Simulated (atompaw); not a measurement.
# How hard is this bismuth PAW (atompaw) potential?

Bi, PAW, made with atompaw 4.2.0.5 (PBE, scalar-relativistic). Core [Xe] 4f14, reference 5d10 6s2 6p1 (charge +2). Waves: 6s (bound): rc 2.50 bohr; 6s channel at 1 Ry: rc 1.65 bohr; 6p (bound): rc 2.50 bohr; 6p channel at 0.85 Ry: rc 2.50 bohr; 5d (bound): rc 2.50 bohr; 5d channel at 0.45 Ry: rc 1.45 bohr. Local part: troulliermartins scheme with l = 3 at -0.5 Ry, radius 2.45 bohr. Core correction: smooth core density matched at 1.50 bohr. Augmentation charge: besselshape compensation charge, radius 2.10 bohr; PAW radius 2.50 bohr; waves and projectors: custom rrkj vanderbiltortho.

The pseudo-atom Hamiltonian at the reference potential is diagonalised in spherical Bessel functions j_l(qr) that vanish at 20 bohr, with q² up to the cutoff. All-electron valence levels (Ry): 6s -2.2568, 6p -1.4108, 5d -3.2732.

Question: How do the lowest levels (Ry) of each channel move with the cutoff, and are there ghosts?

Answer:

| cutoff (Ry) | s #1 | s #2 | p #1 | d #1 | f #1 | f #2 | Σ f·Δε (mRy) |
| --- | --- | --- | --- | --- | --- | --- | --- |
| 8 | -2.2567 | -0.8309 | -1.4103 | -3.1207 | -0.3391 | -0.1868 | 1525.4 |
| 10 | -2.2568 | -1.4251 | -1.4105 | -3.2150 | -0.3419 | -0.1886 | 581.9 |
| 15 | -3.2176 | -2.2568 | -1.4108 | -3.2693 | -0.3481 | -0.1925 | 38.6 |
| 18 | -3.8403 | -2.2568 | -1.4108 | -3.2728 | -0.3501 | -0.1937 | 4.0 |
| 21 | -3.9745 | -2.2569 | -1.4108 | -3.2728 | -0.3517 | -0.1947 | 3.7 |
| 25 | -4.0166 | -2.2569 | -1.4108 | -3.2729 | -0.3532 | -0.1957 | 2.4 |
| 35 | -4.0277 | -2.2569 | -1.4108 | -3.2731 | -0.3539 | -0.1961 | 0.4 |
| 40 | -4.0282 | -2.2569 | -1.4108 | -3.2731 | -0.3539 | -0.1961 | 0.2 |
| 400 | -4.0290 | -2.2569 | -1.4108 | -3.2732 | -0.3539 | -0.1961 | 0.0 |

Result: ghost state, extra bound levels that the all-electron valence spectrum of the same l lacks: s at -54.8 eV (a true bound ghost makes a file unfit for plane-wave use); 10 mRy is reached at 18 Ry and 1 mRy at 30 Ry.

Run time: the atompaw run behind this needed 8.4 s on one thread (processor not recorded).
